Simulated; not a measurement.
Input (CCSD(T)/aug-cc-pVDZ):

Input:
```yaml
crystal:
  periodic: [false, false, false]
  atoms:
    - {symbol: C, position_ang: [-1.53205364, 0.20257024, -0.14305090]}
    - {symbol: C, position_ang: [-0.28429961, -0.60302195, -0.43480318]}
    - {symbol: N, position_ang: [0.84794030, -0.05271356, 0.13938803]}
    - {symbol: C, position_ang: [1.79065501, 0.38217537, 0.69526916]}
    - {symbol: H, position_ang: [-1.49562287, 1.27735800, -0.43847381]}
    - {symbol: H, position_ang: [-1.77492695, 0.19674215, 0.92748200]}
    - {symbol: H, position_ang: [-2.38894340, -0.24060284, -0.66361594]}
    - {symbol: H, position_ang: [-0.12189952, -0.75484431, -1.50559893]}
basis:
  gaussian:
    orbitals: aug-cc-pVDZ
total_charge: -1
magnetization: {spin_polarized: false}
correlation: {method: ccsd_t, electrons: outside_noble_gas}
output: {forces: true}
```

Output:

```
Functional definition: HF
integrals: 0.27 GiB planned
1282 factors; integrals over basis functions are off by at most 9.1e-4 eV
mean field: 0.47 GiB planned
mean field evaluation 1: about -4632.4048 eV, gradient 2.2e1 eV
mean field evaluation 2: about -4632.4064 eV, gradient 2.2e1 eV
mean field evaluation 4: about -4634.2475 eV, gradient 4.5e0 eV
mean field evaluation 8: about -4634.3090 eV, gradient 1.5e-1 eV
mean field evaluation 16: about -4634.3008 eV, gradient 1.2e0 eV
mean field -4634.30941025 eV, -170.3077295789 hartree, gradient 1.9e-6 eV, S^2 0.000000; 0 other end points of the search recorded, 0 dependent functions left out
4 core orbitals not correlated
reference -4634.30941025 eV, -170.3077295789 hartree; 11, 11 occupied and 113, 113 virtual orbitals, 1282 factors
densities: 1.66 GiB planned
second order -16.36496411 eV of doubles, -0.00000000 eV of singles
coupled cluster: 0.96 GiB planned
cycle   1  -16.47213038 eV  change   -1.1e-1 eV  update   1.1e-1
cycle   2  -16.97341166 eV  change   -5.0e-1 eV  update   3.7e-2
cycle   3  -17.11836313 eV  change   -1.4e-1 eV  update   1.9e-2
cycle   4  -17.11735782 eV  change    1.0e-3 eV  update   6.1e-3
cycle   5  -17.11630986 eV  change    1.0e-3 eV  update   3.4e-3
cycle   6  -17.11727374 eV  change   -9.6e-4 eV  update   1.6e-3
cycle   7  -17.11671743 eV  change    5.6e-4 eV  update   8.8e-4
cycle   8  -17.11636241 eV  change    3.6e-4 eV  update   5.1e-4
cycle   9  -17.11654264 eV  change   -1.8e-4 eV  update   2.8e-4
cycle  10  -17.11663186 eV  change   -8.9e-5 eV  update   1.3e-4
cycle  11  -17.11652127 eV  change    1.1e-4 eV  update   6.0e-5
cycle  12  -17.11656845 eV  change   -4.7e-5 eV  update   3.0e-5
cycle  13  -17.11656948 eV  change   -1.0e-6 eV  update   1.4e-5
cycle  14  -17.11657231 eV  change   -2.8e-6 eV  update   6.7e-6
cycle  15  -17.11657969 eV  change   -7.4e-6 eV  update   3.3e-6
perturbative correction -0.75805286 eV, -0.0278579286 hartree
the calculation of the forces begins
Total energy: -4652.18404279 eV, -170.9646102090 hartree
Atom 0 at    -1.532054     0.202570    -0.143051 Å, force    -0.000529     0.171021     0.030840 eV/Å
Atom 1 at    -0.284300    -0.603022    -0.434803 Å, force    -0.630232    -0.830913    -0.120451 eV/Å
Atom 2 at     0.847940    -0.052714     0.139388 Å, force    -1.115843    -0.445360    -0.741639 eV/Å
Atom 3 at     1.790655     0.382175     0.695269 Å, force     2.040030     0.961287     1.201520 eV/Å
Atom 4 at    -1.495623     1.277358    -0.438474 Å, force     0.054003     0.381602    -0.122813 eV/Å
Atom 5 at    -1.774927     0.196742     0.927482 Å, force    -0.100141    -0.022359     0.432886 eV/Å
Atom 6 at    -2.388943    -0.240603    -0.663616 Å, force    -0.343961    -0.204831    -0.218422 eV/Å
Atom 7 at    -0.121900    -0.754844    -1.505599 Å, force     0.096673    -0.010447    -0.461921 eV/Å
Dipole moment:    -0.678480     0.202449    -0.304097 e Å
```
